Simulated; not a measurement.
Total energies of Cu(CO)(OMe) (C2H3CuO2) from the program at r2SCAN-D4/def2-TZVPD, gas phase (1 Eh = 27.2114 eV = 2625.5 kJ/mol). The reference geometry is relaxed at PBE-D4/def2-SVP.

```xyz
8

Cu    0.8924   -0.0708   -0.9205
C     2.5589    0.0229   -1.4918
O     3.6700    0.1015   -1.7941
O    -0.7620   -0.1609   -0.3438
C    -1.4269   -0.0071    0.8628
H    -1.3001    1.0112    1.3138
H    -1.1047   -0.7418    1.6453
H    -2.5276   -0.1549    0.7283
```

```csv
state,geometry,energy (Eh)
charge 0 singlet,reference,-1868.98003
charge -1 doublet,reference,-1868.99155
free Cu atom (doublet),–,-1640.46810
free C atom (triplet),–,-37.83299
free O atom (triplet),–,-75.05928
free H atom (doublet),–,-0.49993
```

Work out the vertical electron affinity, to the doublet.

E(charge 0 singlet) − E(charge -1 doublet) = -1868.98003 − (-1868.99155) = 0.01152 Eh = 0.31 eV.

What is the binding energy per atom against free atoms?

Atoms: 1 × (-1640.46810) + 2 × (-37.83299) + 2 × (-75.05928) + 3 × (-0.49993) = -1867.75243 Eh. Binding: -1867.75243 − (-1868.98003) = 1.22760 Eh = 33.40 eV, or 4.18 eV for each of 8 atoms (no zero-point energy, no counterpoise term).

At r2SCAN-D4/def2-TZVPD the highest occupied level of the charge -1 doublet lies above zero (up to 2.15 eV). By energy differences its removal costs 0.31 eV (vertical, to the charge 0 singlet, at r2SCAN-D4/def2-TZVPD); a positive level beside a positive removal energy at the same level points to self-interaction error.

Time and hardware: of two timed runs behind this (r2SCAN-D4/def2-TZVPD single point; inputs of 8 atoms), the shorter took 4.6 s of wall time and the longer 23 s, on 4 threads of Arm Neoverse V2. Launch command: `dft run in.yaml --threads 4 --pin off --events-out ev --progress --plain --max-ram 3916MiB`. The hosts were shared with other jobs. The program was a development build.
